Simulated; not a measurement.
Molecule: MgO, net charge 1, doublet state. 
Structure (B3LYP-D3(BJ)/def2-TZVP minimum search):
SMILES: [O]=[Mg+]
```xyz
2

Mg     0.0000     0.0000    -0.7314
O      0.0000     0.0000     1.0970
```
Charge +1, spin multiplicity 2.

Wanted: vertical ionisation energy (to the triplet state of charge +2; each state is the SCF solution reached for its spin), in eV. Frozen core in correlated methods unless marked; unrestricted references for open shells; no spin-orbit coupling. No relativistic terms. CBS(X,Y): correlation extrapolated as X^-3; Hartree-Fock from the larger set.

```csv
level,program,vertical ionisation energy (eV)
SVWN5/def2-TZVPD,unnamed code,17.12
r2SCAN/def2-TZVPD,unnamed code,16.45
B3LYP/def2-TZVPD,unnamed code,?
PBE0/def2-TZVPD,unnamed code,16.40
BHLYP/def2-TZVPD,unnamed code,?
CAM-B3LYP/def2-TZVPD,unnamed code,16.65
wB97M-V/def2-TZVPD,unnamed code,?
CCSD/def2-SVPD,unnamed code,15.83
CCSD/def2-TZVPPD,unnamed code,15.94
CCSD/def2-QZVPPD,unnamed code,16.04
"CCSD/CBS(def2-TZVPPD,def2-QZVPPD)",unnamed code,16.10
CCSD(T)/def2-TZVPPD,unnamed code,?
CCSD(T)/def2-QZVPPD,unnamed code,16.18
"CCSD(T)/CBS(def2-TZVPPD,def2-QZVPPD)",unnamed code,16.24
```

Fill in the missing entries.


- B3LYP/def2-TZVPD, vertical ionisation energy (eV): 16.71
- BHLYP/def2-TZVPD, vertical ionisation energy (eV): 16.12
- wB97M-V/def2-TZVPD, vertical ionisation energy (eV): 16.43
- CCSD(T)/def2-TZVPPD, vertical ionisation energy (eV): 16.07
